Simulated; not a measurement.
Program: an electronic-structure code.

The input (input.yaml):

```yaml
accuracy: low
crystal:
  lattice:
    - [6.943767, 0.0, 0.0]
    - [0.0, 6.943767, 0.0]
    - [0.0, 0.0, 6.943767]
  atoms:
    - { symbol: O, position: [0.44537426, 0.60020114, 0.52538777] }
    - { symbol: C, position: [0.31481356, 0.47980375, 0.44681356] }
    - { symbol: O, position: [0.16403914, 0.53255365, 0.36420177] }
    - { symbol: H, position: [0.3617822, 0.72796492, 0.53414463] }
    - { symbol: H, position: [0.34750097, 0.32349372, 0.47828594] }
    - { symbol: O, position: [0.42793392, 0.75671132, 0.94003237] }
    - { symbol: C, position: [0.24168584, 0.79945951, 0.92289537] }
    - { symbol: O, position: [0.19124689, 0.9130533, 0.79883013] }
    - { symbol: H, position: [0.53077605, 0.78132603, 0.83125305] }
    - { symbol: H, position: [0.16168986, 0.73953825, 1.04181407] }
    - { symbol: O, position: [0.81866954, 0.98609626, 0.53302918] }
    - { symbol: C, position: [0.86261023, 0.81381523, 0.63104974] }
    - { symbol: O, position: [0.77874311, 0.76692969, 0.78822125] }
    - { symbol: H, position: [0.73876329, 1.04780106, 0.6276505] }
    - { symbol: H, position: [0.95868962, 0.73412286, 0.55240311] }
    - { symbol: O, position: [0.72276926, 0.37815162, 0.29510961] }
    - { symbol: C, position: [0.71532041, 0.46497765, 0.1339833] }
    - { symbol: H, position: [0.83388143, 0.50646093, 0.04299168] }
    - { symbol: H, position: [0.57882139, 0.47876116, 0.06804643] }
    - { symbol: O, position: [0.88736658, 0.23156995, 0.79829795] }
    - { symbol: C, position: [1.05738471, 0.26380605, 0.83628032] }
    - { symbol: H, position: [1.14444665, 0.24406617, 0.98717442] }
    - { symbol: H, position: [1.16001523, 0.32428299, 0.72257997] }
    - { symbol: O, position: [0.39678219, 0.01041275, 0.46396482] }
    - { symbol: C, position: [0.48500046, -0.00403098, 0.30480281] }
    - { symbol: H, position: [0.50276078, 0.09963524, 0.18961219] }
    - { symbol: H, position: [0.5980308, -0.12744341, 0.27213136] }
basis:
  ecutwfc: 420.0
kpoints:
  mp_grid: { grid: [1, 1, 1] }
hamiltonian:
  xc: pbe
  dispersion: d3bj
scf:
  occupations: { method: fermi_dirac, width: 0.05 }
  lower_state_search: "off"
  max_iter: 63
md:
  timestep: 50.0
  n_steps: 25
  ensemble: nve
  temperature: 700.0
  initial_velocities: maxwell_boltzmann
  seed: 886857
```

Command:

```bash
$ dft run input.yaml --threads 1 --pin off --max-ram 3072MiB --backend cpu --events-out ev --progress --plain --runs-dir out
```

**Question.** Is this a sound run?

**Answer.** The time step is many times too long. The program accepted the input, but its numbers aren't properties of this system. The run was cut off at its time limit.

```
md step     0: t =     0.00 fs  T =   700.0 K  F+E_penalty+E_count = -6796.62395658 eV  E_kin = 2.352532 eV  conserved = -6794.27142460 eV  (11 SCF iters)
md step     2: t =   100.00 fs  T = 32300009.8 K  F+E_penalty+E_count = -6719.13554682 eV  E_kin = 108552.580188 eV  conserved = 101833.44464158 eV  (20 SCF iters)
[... lines left out ...]
```

The PBE-D3(BJ) dynamics run behind this (27 atoms in its input) was stopped at its time limit after 4.2 min of wall time on one thread of Arm Neoverse V1, with a peak memory of 0.37 GiB. The host was shared with other jobs. The program was a development build.
